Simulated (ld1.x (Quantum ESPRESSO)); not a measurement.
PBE TM dataset for gallium (Ga), scalar-relativistic all-electron reference.

The input file (ld1.x (Quantum ESPRESSO) 7.5):

```
&input
   title='Ga', zed=31., rel=1, dft='PBE', iswitch=3,
   config='[Ar] 3d10 4s2 4p0.5',
   nld=2, rlderiv=2.90, eminld=-3.0, emaxld=5.0, deld=0.02
 /
 &inputp
   pseudotype=2, tm=.true., lloc=-2, rcloc=1.40,
   nlcc=.true.,
   file_pseudopw='Ga.UPF', file_wfcaegen='ae.wfc', file_wfcncgen='nc.wfc', file_beta='beta', file_chi='chi'
 /
2
4S  1  0   2.00   0.00  1.30  1.30  0.0
4P  2  1   0.50   0.00  2.65  2.65  0.0
 &test
   configts(1)='4s2 4p0.5'
 /
```

Command:

```bash
ld1.x < Ga.in > Ga.out
```

Resulting log (shortened: banner, matrices, multipoles, cross overlaps and the repeated all-electron block are left out):

```
Program LD1 v.7.5
     --------------------------- All-electron run ----------------------------

     Ga
     scalar relativistic calculation

     atomic number is 31.00
     dft =PBE   lsd =0 sic =0 latt =0  beta=0.20 tr2=1.0E-14
     Exchange-correlation= PBE
                           (   1   4   3   4   0   0   0)
     mesh =1205 r(mesh) = 101.09016 a.u. xmin = -7.00 dx = 0.01250
     1 Ry =  13.60569312 eV, c = 137.03599908

     n l     nl                  e(Ry)          e(Ha)          e(eV)
     1 0     1S 1( 2.00)      -752.1721      -376.0860    -10233.8225
     2 0     2S 1( 2.00)       -93.0609       -46.5305     -1266.1581
     2 1     2P 1( 6.00)       -81.0450       -40.5225     -1102.6729
     3 0     3S 1( 2.00)       -11.1691        -5.5845      -151.9629
     3 1     3P 1( 6.00)        -7.5482        -3.7741      -102.6979
     3 2     3D 1(10.00)        -1.6896        -0.8448       -22.9888
     4 0     4S 1( 2.00)        -0.9134        -0.4567       -12.4272
     4 1     4P 1( 0.50)        -0.4132        -0.2066        -5.6219

     final scf error:  5.8E-15 reached in  29 iterations

     Etot =   -3887.729917 Ry,   -1943.864958 Ha,  -52895.260192 eV

     Ekin =    3953.845768 Ry,    1976.922884 Ha,   53794.812178 eV
     Encl =   -9360.492638 Ry,   -4680.246319 Ha, -127355.990318 eV
     Eh   =    1669.688649 Ry,     834.844325 Ha,   22717.271373 eV
     Exc  =    -150.771696 Ry,     -75.385848 Ha,   -2051.353425 eV

     normalization and overlap integrals

     s(1S/1S) =  1.000000  <r> =   0.0486  <r2> =    0.0032  r(max) =   0.0319
     s(2S/2S) =  1.000000  <r> =   0.2178  <r2> =    0.0560  r(max) =   0.1833
     s(2P/2P) =  1.000000  <r> =   0.1907  <r2> =    0.0446  r(max) =   0.1464
     s(3S/3S) =  1.000000  <r> =   0.6518  <r2> =    0.4907  r(max) =   0.5647
     s(3P/3P) =  1.000000  <r> =   0.6792  <r2> =    0.5442  r(max) =   0.5647
     s(3D/3D) =  1.000000  <r> =   0.8094  <r2> =    0.8589  r(max) =   0.5305
     s(4S/4S) =  1.000000  <r> =   2.2812  <r2> =    6.0200  r(max) =   1.8748
     s(4P/4P) =  1.000000  <r> =   3.0942  <r2> =   11.3185  r(max) =   2.4073

     ------------------------ End of All-electron run ------------------------

     --------------------- Generating NC pseudopotential ---------------------

      Generating local potential from pseudized AE potential:
      Matching radius rcloc =   1.4000
      Enforcing V''(0)=0 (lloc=-2)

      Local pseudo, rcloc= 1.406 Estimated cut-off energy=    16.13 Ry

      Computing core charge for nlcc:

       r > 1.55 : true rho core
       r < 1.55 : rho core = a sin(br)/r    a=   2.76  b=   1.71

      Integrated core pseudo-charge :   3.40

      Wfc   4S  rcut= 1.305  Using Troullier-Martins method

      Wfc   4P  rcut= 2.627  Using Troullier-Martins method

     ------------------- End of pseudopotential generation -------------------

     Computing logarithmic derivative in   2.88574
     Computing logarithmic derivative in   2.88574
     Computing the partial wave expansion
     R is outside the sphere for l=    0 j= 0.00
     R is outside the sphere for l=    1 j= 0.00

     ---------------------- Testing the pseudopotential ----------------------

     Ga
     scalar relativistic calculation

     atomic number is 31.00   valence charge is  3.00
     dft =PBE   lsd =0 sic =0 latt =0  beta=0.20 tr2=1.0E-14
     mesh =1205 r(mesh) = 101.09016 xmin = -7.00 dx = 0.01250

     n l     nl             e AE (Ry)        e PS (Ry)    De AE-PS (Ry)
     1 0     4S   1( 2.00)       -0.91338       -0.91338       -0.00001
     2 1     4P   1( 0.50)       -0.41320       -0.41320        0.00000

     eps = 7.1E-17  iter =  4

     Etot =   -3887.729917 Ry,   -1943.864958 Ha,  -52895.260192 eV
     Etotps =    -7.207688 Ry,      -3.603844 Ha,     -98.065595 eV

     Ekin =       1.408637 Ry,       0.704318 Ha,      19.165480 eV
     Encl =      -7.471364 Ry,      -3.735682 Ha,    -101.653079 eV
     Ehrt =       2.321837 Ry,       1.160918 Ha,      31.590198 eV
     Ecxc =      -4.567318 Ry,      -2.283659 Ha,     -62.141532 eV
     (Ecc =      -3.042828 Ry,      -1.521414 Ha,     -41.399784 eV)
     Epseu=       1.100520 Ry,       0.550260 Ha,      14.973338 eV

     ---------------------- End of pseudopotential test ----------------------
```

Generation and configuration tests took about 1.2 s on one core of a shared server CPU.

Transferability test of the new file with ld1.x, input:

```
&input
   title='Ga', zed=31., rel=1, dft='PBE', iswitch=2,
   config='[Ar] 3d10 4s2 4p0.5'
 /
 &test
   file_pseudo='Ga.UPF', nconf=8,
   configts(1)='4s2 4p0.5',
   configts(2)='4s2 4p1',
   configts(3)='4s2 4p0',
   configts(4)='4s1 4p0',
   configts(5)='4s1 4p2',
   configts(6)='4s1 4p1',
   configts(7)='4s0 4p3',
   configts(8)='4s2 4p1.3'
 /
```

```bash
ld1.x < Ga.test.in > Ga.test.out
```

Pseudopotential blocks of its output, shortened (energy terms left out):

```
     ---------------------- Testing the pseudopotential ----------------------

     n l     nl             e AE (Ry)        e PS (Ry)    De AE-PS (Ry)
     1 0     4S   1( 2.00)       -0.91338       -0.91338       -0.00001
     2 1     4P   1( 0.50)       -0.41320       -0.41320        0.00000

     eps = 6.6E-15  iter =  3

     Etot =   -3887.729917 Ry,   -1943.864958 Ha,  -52895.260192 eV
     Etotps =    -7.207689 Ry,      -3.603844 Ha,     -98.065599 eV

     ---------------------- End of pseudopotential test ----------------------

          ---------------------- Testing the pseudopotential ----------------------

     n l     nl             e AE (Ry)        e PS (Ry)    De AE-PS (Ry)
     1 0     4S   1( 2.00)       -0.65769       -0.65696       -0.00073
     2 1     4P   1( 1.00)       -0.18956       -0.18931       -0.00025

     eps = 7.3E-16  iter =  7

     Etot =   -3887.879138 Ry,   -1943.939569 Ha,  -52897.290452 eV
     Etotps =    -7.356830 Ry,      -3.678415 Ha,    -100.094765 eV
     dEtot_ae =      -0.149221 Ry
     dEtot_ps =      -0.149141 Ry,   Delta E=      -0.000080 Ry

     ---------------------- End of pseudopotential test ----------------------

          ---------------------- Testing the pseudopotential ----------------------

     n l     nl             e AE (Ry)        e PS (Ry)    De AE-PS (Ry)
     1 0     4S   1( 2.00)       -1.20034       -1.20259        0.00225
     2 1     4P   1( 0.00)       -0.66647       -0.66788        0.00141

     eps = 4.1E-17  iter =  7

     Etot =   -3887.461073 Ry,   -1943.730537 Ha,  -52891.602393 eV
     Etotps =    -6.938522 Ry,      -3.469261 Ha,     -94.403402 eV
     dEtot_ae =       0.268843 Ry
     dEtot_ps =       0.269167 Ry,   Delta E=      -0.000323 Ry

     ---------------------- End of pseudopotential test ----------------------

          ---------------------- Testing the pseudopotential ----------------------

     n l     nl             e AE (Ry)        e PS (Ry)    De AE-PS (Ry)
     1 0     4S   1( 1.00)       -1.91606       -1.93538        0.01932  !
     2 1     4P   1( 0.00)       -1.30377       -1.31769        0.01392  !

     eps = 1.9E-18  iter =  7

     Etot =   -3885.908206 Ry,   -1942.954103 Ha,  -52870.474558 eV
     Etotps =    -5.375828 Ry,      -2.687914 Ha,     -73.141869 eV
     dEtot_ae =       1.821710 Ry
     dEtot_ps =       1.831860 Ry,   Delta E=      -0.010150 Ry

     ---------------------- End of pseudopotential test ----------------------

          ---------------------- Testing the pseudopotential ----------------------

     n l     nl             e AE (Ry)        e PS (Ry)    De AE-PS (Ry)
     1 0     4S   1( 1.00)       -0.73819       -0.74018        0.00200
     2 1     4P   1( 2.00)       -0.24611       -0.24644        0.00034

     eps = 3.1E-16  iter =  7

     Etot =   -3887.398627 Ry,   -1943.699314 Ha,  -52890.752772 eV
     Etotps =    -6.875684 Ry,      -3.437842 Ha,     -93.548450 eV
     dEtot_ae =       0.331289 Ry
     dEtot_ps =       0.332004 Ry,   Delta E=      -0.000715 Ry

     ---------------------- End of pseudopotential test ----------------------

          ---------------------- Testing the pseudopotential ----------------------

     n l     nl             e AE (Ry)        e PS (Ry)    De AE-PS (Ry)
     1 0     4S   1( 1.00)       -1.28054       -1.28684        0.00630  !
     2 1     4P   1( 1.00)       -0.73071       -0.73409        0.00338

     eps = 4.3E-16  iter =  7

     Etot =   -3886.919219 Ry,   -1943.459609 Ha,  -52884.230082 eV
     Etotps =    -6.394745 Ry,      -3.197372 Ha,     -87.004935 eV
     dEtot_ae =       0.810698 Ry
     dEtot_ps =       0.812944 Ry,   Delta E=      -0.002246 Ry

     ---------------------- End of pseudopotential test ----------------------

          ---------------------- Testing the pseudopotential ----------------------

     n l     nl             e AE (Ry)        e PS (Ry)    De AE-PS (Ry)
     1 0     4S   1( 0.00)       -0.80735       -0.81220        0.00485
     2 1     4P   1( 3.00)       -0.29537       -0.29638        0.00101

     eps = 4.8E-15  iter =  9

     Etot =   -3886.896388 Ry,   -1943.448194 Ha,  -52883.919461 eV
     Etotps =    -6.370657 Ry,      -3.185329 Ha,     -86.677204 eV
     dEtot_ae =       0.833528 Ry
     dEtot_ps =       0.837032 Ry,   Delta E=      -0.003503 Ry

     ---------------------- End of pseudopotential test ----------------------

          ---------------------- Testing the pseudopotential ----------------------

     n l     nl             e AE (Ry)        e PS (Ry)    De AE-PS (Ry)
     1 0     4S   1( 2.00)       -0.52577       -0.52505       -0.00072
     2 1     4P   1( 1.30)       -0.07511       -0.07497       -0.00014

     eps = 8.3E-16  iter = 10

     Etot =   -3887.918382 Ry,   -1943.959191 Ha,  -52897.824395 eV
     Etotps =    -7.396017 Ry,      -3.698008 Ha,    -100.627933 eV
     dEtot_ae =      -0.188465 Ry
     dEtot_ps =      -0.188328 Ry,   Delta E=      -0.000137 Ry

     ---------------------- End of pseudopotential test ----------------------
```
